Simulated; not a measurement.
Reaction (hydrogenolysis of a C–Al bond): `O=[C]([AlH2])CBr` + H₂ → `O=CCBr` + `[AlH3]`

Calculated with an electronic-structure code (gas phase, PBE0-D4/def2-TZVP geometries, no zero-point term in ΔE). CBS: MP2 limit from def2 TZ/QZ plus the TZ coupled-cluster correction, frozen cores. This one scheme is used for every species. DFT in def2-TZVPP. B3LYP here is the variant with VWN-RPA as its local correlation; programs differ in this. HSE06 is defined as in plane-wave codes. For Br outer-core shells are correlated without core-valence functions, which leaves a few kJ/mol of doubt a bond. Scalar relativity is left out up to krypton. One conformer a species, not always the lowest. Close contacts that the SMILES don't draw, and that count in the energies: Br···Al 2.71 Å in `O=[C]([AlH2])CBr`.

```
             level  ΔE (kJ/mol)  difference from CCSD(T)/CBS
            PBE-D4         10.4                          8.6
         revPBE-D4         11.0                          9.2
           BLYP-D4          3.1                          1.3
         r2SCAN-D4          7.2                          5.4
            B97M-V        -16.1                        -17.9
           PBE0-D4          0.3                         -1.5
          B3LYP-D4         -4.7                         -6.5
        r2SCANh-D4          3.7                          1.9
        r2SCAN0-D4         -1.0                         -2.8
          HSE06-D4          0.6                         -1.2
          BHLYP-D4        -13.6                        -15.4
      CAM-B3LYP-D4        -11.7                        -13.5
           ωB97X-V         -6.2                         -8.0
            B2PLYP        -10.3                        -12.1
          PBE-QIDH         -5.4                         -7.2
               PBE          3.6                          1.8
            revPBE         -1.6                         -3.4
              PBE0         -5.7                         -7.5
             B3LYP        -15.8                        -17.6
           r2SCANh          1.9                          0.1
           r2SCAN0         -3.0                         -4.8
             HSE06         -5.2                         -7.0
             BHLYP        -24.8                        -26.6
         CAM-B3LYP        -18.1                        -19.9
           LC-ωPBE         -9.7                        -11.5
RPA@PBE/def2-TZVPP         -6.2                         -8.0
       HF/def2-SVP        -50.2                        -52.0
      MP2/def2-SVP        -13.7                        -15.5
     CCSD/def2-SVP        -22.7                        -24.5
  CCSD(T)/def2-SVP        -15.9                        -17.7
     HF/def2-TZVPP        -45.3                        -47.1
SCS-MP2/def2-TZVPP         -9.9                        -11.7
   CCSD/def2-TZVPP        -13.1                        -14.9
CCSD(T)/def2-TZVPP         -4.2                         -6.0
     HF/def2-QZVPP        -45.2                        -47.0
    MP2/def2-QZVPP          2.3                          0.5
SCS-MP2/def2-QZVPP         -6.7                         -8.5
      HF/CBS(def2)        -45.1                        -46.9
     MP2/CBS(def2)          4.8                          3.0
    CCSD/CBS(def2)         -7.1                         -8.9
       CCSD(T)/CBS          1.8                            0
```

**Question.** What do rigid-rotor, harmonic-oscillator terms from PBE0-D4/def2-TZVP frequencies (298.15 K, 1 bar) make of the CCSD(T)/CBS value? (An estimate is asked.)

**Answer.** Computed: ΔZPE = +14.7 kJ/mol, ΔH = +12.5 kJ/mol, ΔS = 30 J/(mol·K), ΔG = +3.6 kJ/mol. Modes under 50 cm⁻¹ make the entropy rough.

Largest T1 diagnostic among the species: 0.013.

From r2SCAN to r2SCAN0 (25 % exact exchange), in def2-TZVPP and without D4, ΔE moves by −8.6 kJ/mol. At CCSD(T), def2-SVP lies −17.7 kJ/mol from the extrapolated value and def2-TZVPP −6.0 kJ/mol. In def2-TZVPP, CCSD(T) changes the Hartree–Fock value by +41.1 kJ/mol (the triples alone add +8.9 kJ/mol) and MP2 changes it by +44.1 kJ/mol.

CCSD(T)/CBS has its own doubt, a few kJ/mol and more with outer-core shells, so smaller differences from it don't rank the levels.

Wall times of runs on species here (2 to 9 atoms): HSE06-D4/def2-TZVPP single point, 0.4 s on 2 threads; BHLYP-D4/def2-TZVPP single point (4 runs), 0.1 to 3.9 s each on 2 to 4 threads; B3LYP-D4/def2-TZVPP single point (4 runs), 0.1 to 5.5 s each on 2 to 4 threads; CAM-B3LYP-D4/def2-TZVPP single point (4 runs), 0.1 to 4.4 s each on 2 to 4 threads; B97M-V/def2-TZVPP single point (4 runs), 0.15 to 12 s each on 2 to 4 threads; PBE0-D4/def2-TZVP vibrational analysis (4 runs), 0.15 s to 2.6 min each on 2 to 4 threads. They ran on Arm Neoverse V2 or Intel Xeon Platinum 8488C (where recorded). Some hosts were shared, and the program was a development build.
